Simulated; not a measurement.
Consider the redistribution: `C=C=N[SiH](F)F` + `Cl[SiH2]Cl` → `F[SiH](F)Cl` + `C=C=N[SiH2]Cl`.

Calculated with an electronic-structure code (gas phase, PBE0-D4/def2-TZVP geometries, no zero-point term in ΔE). CBS: MP2 limit from def2 TZ/QZ plus the TZ coupled-cluster correction, frozen cores. Functionals use def2-TZVPP. B3LYP here is the variant with VWN-RPA as its local correlation; programs differ in this. Each species was taken in one conformer, which may not be the lowest.

`C=C=N[SiH](F)F`:

```xyz
9

C     1.888   -0.703    0.927
C     0.968   -0.258    0.116
N     0.156    0.158   -0.677
Si   -1.492    0.588   -0.708
F    -2.238    0.228    0.641
F    -2.175   -0.256   -1.853
H     2.057   -1.767    1.019
H     2.475   -0.011    1.514
H    -1.640    2.020   -0.979
```

`Cl[SiH2]Cl`:

Z-matrix (Å, degrees):
```
Si
Cl 1 2.040
Cl 1 2.040 2 110.1
H 1 1.476 2 108.5 3 -118.6
H 1 1.476 2 108.5 3 118.6
```

`F[SiH](F)Cl`:

```xyz
5

F     0.096   -1.566   -0.264
Si   -0.081   -0.013   -0.054
F     0.458    0.708   -1.349
Cl    1.026    0.567    1.530
H    -1.498    0.304    0.137
```

`C=C=N[SiH2]Cl`:

Cartesian coordinates in Å:
```
C -0.666 0.678 -1.982
C -0.215 -0.051 -0.996
N 0.206 -0.767 -0.119
Si 0.549 -0.615 1.561
Cl 0.151 1.260 2.291
H 0.020 1.249 -2.591
H -1.727 0.719 -2.183
H 1.987 -0.889 1.744
H -0.306 -1.583 2.275
```

```json
{"level": "r2SCAN-D4", "ΔE (eV)": "-0.02"}
{"level": "PBE0-D4", "ΔE (eV)": "-0.01"}
{"level": "PBE", "ΔE (eV)": "-0.02"}
{"level": "r2SCAN", "ΔE (eV)": "-0.02"}
{"level": "PBE0", "ΔE (eV)": "0.00"}
{"level": "B3LYP", "ΔE (eV)": "0.00"}
{"level": "HF/def2-QZVPP", "ΔE (eV)": "0.03"}
{"level": "HF/CBS(def2)", "ΔE (eV)": "0.03"}
```

Problem. What does CCSD(T)/CBS give? (Best estimate.)

Solution. The calculation gave: -0.01 eV. The listed levels differ from it by -0.01, 0.00, -0.01, -0.01, 0.01, 0.01, 0.04, 0.04 eV.

Largest T1 diagnostic among the species: 0.014.

In def2-TZVPP, CCSD(T) changes the Hartree–Fock value by −0.05 eV (the triples alone add −0.01 eV) and MP2 changes it by −0.06 eV.

CCSD(T)/CBS has its own doubt, a few kJ/mol and more with outer-core shells, so smaller differences from it don't rank the levels.

Wall times of runs on species here (5 to 9 atoms): PBE0-D4/def2-TZVPP single point (4 runs), 2.1 to 3.4 s each; r2SCAN-D4/def2-TZVPP single point (4 runs), 2.7 to 7 s each; MP2/def2-QZVPP single point (4 runs), 7.5 to 19 s each; PBE0-D4/def2-TZVP relaxation (4 runs), 9 to 43 s each; CCSD(T)/def2-TZVPP single point (4 runs), 7 s to 2.9 min each; PBE0-D4/def2-TZVP vibrational analysis (3 runs), 25 to 80 s each. They ran on 2 to 4 threads of Arm Neoverse V1 or Intel Xeon Platinum 8488C (where recorded). Some hosts were shared, so the times are rough. The program was a development build.
